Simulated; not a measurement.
The numbers below are computed, except where a source is named.
Ionisation of the mendelevium ion Md3+, [Rn] 5f12, to Md4+, [Rn] 5f11, under several functionals. Dirac Kohn-Sham, spin-unpolarised, spherical densities, finite nucleus; open shells fill j = l - 1/2 first; a radial shooting solver on a logarithmic mesh with Libxc functionals.

| functional | E(Md3+) (hartree) | Exc (hartree) | IE (eV) | -e(HOMO) (eV) | <r> HOMO (bohr) | IE error (eV) |
|---|---|---|---|---|---|---|
| LDA (Slater exchange, VWN5 correlation) | -35792.2169 | -553.6175 | 42.907 | 34.630 | 1.053 | +2.907 |
| exchange-only B88 | -35805.4358 | -566.9490 | 41.198 | 32.963 | 1.056 | +1.198 |
| PW91 | -35812.1363 | -573.7136 | 42.709 | 34.428 | 1.053 | +2.709 |
| exchange-only LDA | -35781.3439 | -542.6497 | 41.110 | 32.883 | 1.057 | +1.110 |
| B86b exchange with PBE correlation | -35811.5717 | -573.1431 | 42.649 | 34.367 | 1.052 | +2.649 |
| SOGGA | -35800.3640 | -561.8398 | 42.559 | 34.277 | 1.053 | +2.559 |
| BLYP | -35810.9480 | -572.4931 | 42.402 | 34.142 | 1.055 | +2.402 |

NIST Atomic Spectra Database: 40.0 eV (semi-empirical). Closest: exchange-only LDA. The Delta-SCF values span 1.80 eV, the total energies 30.79 hartree. The highest occupied level is 5f7/2. Spin polarisation and multiplet splitting are left out, so open shells lie too high by an amount that depends on their filling.

Beside tabulated values, note that spin-unpolarised runs miss the spin-polarisation part of the exchange energy of open shells.

Timing: 14 timed runs behind this took 0.14 to 0.17 s of wall time each (median 0.15 s), on one thread (processor not recorded).
